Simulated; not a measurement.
Cost and result up the ladder for Co(methallyl)(CO)3 (C7H7CoO3) (18 atoms). Total charge 0; singlet. Geometry: PBE-D4/def2-SVP.

```xyz
18

Co    0.125    0.898   -0.401
C    -1.516   -0.367   -0.102
C    -0.340   -0.801    0.587
C     0.384   -2.080    0.252
C     0.143    0.140    1.551
H    -2.277    0.229    0.426
H    -1.896   -0.966   -0.945
H     0.002   -2.908    0.890
H     0.229   -2.374   -0.804
H     1.473   -1.993    0.435
H    -0.567    0.752    2.128
H     1.108   -0.049    2.047
C     1.871    1.154   -0.316
O     3.015    1.335   -0.240
C    -0.655    2.499   -0.115
O    -1.123    3.550    0.026
C     0.048    0.589   -2.139
O    -0.025    0.392   -3.280
```

Hardware A = 2 threads of AMD EPYC 7R13 on a shared host and a share (18 GiB) of an NVIDIA H100 80GB HBM3; B = 2 threads of AMD EPYC 7R13 on a shared host. Times are rough, and most runs start from the orbitals of an earlier one. No level here is sound enough to serve as a yardstick. Binding counts from free atoms at the same level (Co quartet, C triplet, H doublet, O triplet; other spins of the atoms weren't run), without zero-point energy or a counterpoise term.

The 6-31G sets use Cartesian d functions. LC-ωPBE has ω = 0.4 bohr⁻¹. B3LYP takes the VWN-RPA correlation.

Run but left out: HF/6-31G (restricted singlet, unstable in another Hartree–Fock run and untested here); CCSD(T)/def2-TZVP (restricted singlet, unstable towards broken spin symmetry).

```tsv
level	functions	binding energy per atom (eV)	remarks
PBE0-D4/def2-TZVP (with forces) [A]	397	4.79	restricted SCF unstable in HF
PBE0-D4/def2-SVP [B]	206	4.86	restricted SCF unstable in HF
B3LYP-D4/6-31G [B]	133	4.58	restricted SCF unstable in HF
LDA (SPW92)/def2-TZVP [A]	397	5.72	restricted SCF unstable in HF
B97M-V/def2-TZVP [A]	397	4.79	restricted SCF unstable in HF
r2SCAN-D4/def2-TZVP (with forces) [A]	397	4.87	restricted SCF unstable in HF
PBE-D4/def2-TZVP [A]	397	5.06	restricted SCF unstable in HF
PBE-D4/def2-SVP [B]	206	5.17	restricted SCF unstable in HF
LC-ωPBE/def2-TZVP [A]	397	4.78	restricted SCF unstable in HF
```

**Question.** Estimate how long each takes.

**Answer.** PBE-D4/def2-SVP [B] 5.5 s; B3LYP-D4/6-31G [B] 6 s; PBE0-D4/def2-SVP [B] 9.5 s; PBE0-D4/def2-TZVP (with forces) [A] 10 s; LC-ωPBE/def2-TZVP [A] 11 s; PBE-D4/def2-TZVP [A] 12 s; LDA (SPW92)/def2-TZVP [A] 13 s; r2SCAN-D4/def2-TZVP (with forces) [A] 13 s; B97M-V/def2-TZVP [A] 16 s. On shared hardware such times vary by a factor of up to 3.
